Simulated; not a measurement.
`NB1N=C1O`. Total charge 0; spin multiplicity 1. The geometry is a stationary point of PBE0-D4/def2-TZVP. It is one conformer, not always the lowest.

```xyz
8

N    -1.606    0.656    0.359
B    -0.385    0.037    0.161
N     0.436   -1.107    0.484
C     0.961   -0.237   -0.313
O     2.131   -0.176   -0.912
H    -2.319    0.262    0.948
H    -1.852    1.530   -0.069
H     2.634   -0.966   -0.659
```

(1) What is the dipole moment at ωB97M-V/def2-TZVPP? (Best estimate.)

(2) And with PBE, r2SCAN, B3LYP? (Best estimate.)

(3) Give the Mulliken charges with ωB97M-V, B3LYP, PBE in def2-TZVPP. (Estimate.)

Results:

(1) The calculation gave: 1.57 D, with components (-1.04, 1.16, -0.23) D in this frame, pointing from negative to positive charge.

(2) The program gave: PBE 1.54 D, r2SCAN 1.54 D, B3LYP 1.59 D.

(3) The calculation gave: 
```csv
atom,ωB97M-V,B3LYP,PBE
N1,-0.24,-0.26,-0.27
B2,-0.16,-0.23,-0.28
N3,-0.23,-0.21,-0.18
C4,0.42,0.42,0.40
O5,-0.26,-0.26,-0.22
H6,0.14,0.17,0.18
H7,0.14,0.17,0.18
H8,0.19,0.20,0.19
```

B3LYP here is the variant with VWN-RPA as its local correlation; programs differ in this.

Wall-clock times of runs on this molecule (8 atoms): PBE0-D4/def2-TZVPP single point, 2.7 s; B97M-V/def2-TZVPP single point, 9 s; wB97M-V/def2-TZVPP single point, 11 s; PBE0-D4/def2-TZVP relaxation, 24 s; PBE0-D4/def2-TZVP vibrational analysis, 1.9 min. They ran on 2 threads of Arm Neoverse V1. The hosts were shared, and the program was a development build.
